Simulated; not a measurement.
Reaction (formal exchange of groups at a C–C bond): `O=C(O)c1ccc(Cl)cc1` + `COC=O` → `COC(=O)c1ccc(Cl)cc1` + `O=CO`

Program: an electronic-structure code. Geometries: PBE0-D4/def2-TZVP. ΔE: electronic, gas phase. CCSD(T)/CBS is the MP2 limit (def2-TZVPP, def2-QZVPP) plus CCSD(T) − MP2 in def2-TZVPP, frozen cores. This one scheme is used for every species. DFT in def2-TZVPP. HSE06 is defined as in plane-wave codes. Each species was taken in one conformer, which may not be the lowest.

Q: Is it downhill or uphill in electronic energy at CCSD(T)/CBS, and by how much? (Estimate.)

A: The calculation gave: Nearly level: ΔE = +0.1 kcal/mol.

Q: What do these levels give: BLYP-D4, PBE0-D4, HSE06-D4, B2PLYP, PBE, revPBE, BLYP, r2SCAN, r2SCAN0, CAM-B3LYP, CCSD(T)/def2-SVP, CCSD/CBS(def2)? (An estimate is asked.)

A: the program gave: BLYP-D4 0.0, PBE0-D4 0.1, HSE06-D4 0.1, B2PLYP 0.3, PBE 0.5, revPBE 0.6, BLYP 0.6, r2SCAN 0.5, r2SCAN0 0.4, CAM-B3LYP 0.5, CCSD(T)/def2-SVP -0.3, CCSD/CBS(def2) 0.2 kcal/mol.

Largest T1 diagnostic among the species: 0.016.

Leaving LDA and LC-ωPBE aside and taking each functional with its dispersion term where it has one, the values, not all of them listed here, spread over 0.4 kcal/mol, from revPBE-D4 to r2SCAN-D4.

Wall-clock times of runs on species here (5 to 8 atoms): HSE06-D4/def2-TZVPP single point, 1.8 s; CCSD(T)/def2-QZVPP single point, 8 min. They ran on 2 threads of AMD EPYC (where recorded). Some hosts were shared with other jobs. The program was a development build.
